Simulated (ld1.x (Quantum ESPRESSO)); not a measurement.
copper TM: all-electron and pseudo phase curves

Cu (Z = 29), norm-conserving Troullier–Martins (Kleinman–Bylander form), made with ld1.x (Quantum ESPRESSO) 7.5 (BP86, scalar-relativistic). Core [Ar], reference 3d10 4s1 4p0. Waves: 4s (bound): rc 2.15 bohr; 3d (bound): rc 1.10 bohr; 4p (bound, empty): rc 3.05 bohr. Local part: the p channel. Core correction: none.

The phase is arctan(r·u′/u) with u = r·R(r), unwrapped; energies in Ry, scanned from -2 to 5 Ry. A pole is an energy at which the radial function vanishes at the test radius. The pseudo phase is shifted by a multiple of π to meet the all-electron one at the reference energy, and phase errors are pseudo minus all-electron; the curves can meet again beyond the range given. Levels narrower than the energy grid can be missing from the lists of poles.

Question: For each channel, where are the poles, and over which energies does the pseudopotential scatter like the atom?

Answer:

| channel | radius (bohr) | reference energy (Ry) | poles, all-electron | poles, pseudo | unbroken range about the reference energy with phases within 0.05 rad | phase error 1 Ry above the reference energy (rad) |
| --- | --- | --- | --- | --- | --- | --- |
| s | 3.28 | -0.35 | 0.26, 4.68 | 0.27 | below 1.5 | +0.007 |
| p | 3.28 | -0.06 | 1.02 | 1.00, 4.82 | below 2.0 | -0.006 |
| d | 3.28 | -0.38 | -0.35, 2.45 | -0.35, 2.91 | below 0.5 | +0.090 |

Note: ghost state, extra bound levels that the all-electron valence spectrum of the same l lacks: s at -217.4 eV. A true bound ghost makes a file unfit for plane-wave use.

Phases in the p channel:

| E (Ry) | all-electron | pseudo |
| --- | --- | --- |
| -2.00 | 1.341 | 1.341 |
| -1.76 | 1.323 | 1.323 |
| -1.52 | 1.301 | 1.300 |
| -1.28 | 1.271 | 1.270 |
| -1.04 | 1.230 | 1.229 |
| -0.80 | 1.167 | 1.167 |
| -0.56 | 1.061 | 1.060 |
| -0.32 | 0.839 | 0.839 |
| -0.08 | 0.245 | 0.245 |
| 0.16 | -0.762 | -0.764 |
| 0.40 | -1.237 | -1.240 |
| 0.64 | -1.426 | -1.430 |
| 0.88 | -1.527 | -1.533 |
| 1.12 | -1.595 | -1.604 |
| 1.36 | -1.650 | -1.662 |
| 1.60 | -1.702 | -1.721 |
| 1.84 | -1.758 | -1.790 |
| 2.08 | -1.828 | -1.888 |
| 2.32 | -1.933 | -2.064 |
| 2.56 | -2.122 | -2.490 |
| 2.80 | -2.552 | -3.474 |
| 3.04 | -3.433 | -4.138 |
| 3.28 | -4.067 | -4.384 |
| 3.52 | -4.328 | -4.500 |
| 3.76 | -4.455 | -4.569 |
| 4.00 | -4.529 | -4.616 |
| 4.24 | -4.579 | -4.651 |
| 4.48 | -4.615 | -4.679 |
| 4.72 | -4.644 | -4.703 |
| 4.96 | -4.667 | -4.725 |

Time and hardware: the calculation behind this took 3 s of wall time on one thread (processor not recorded).
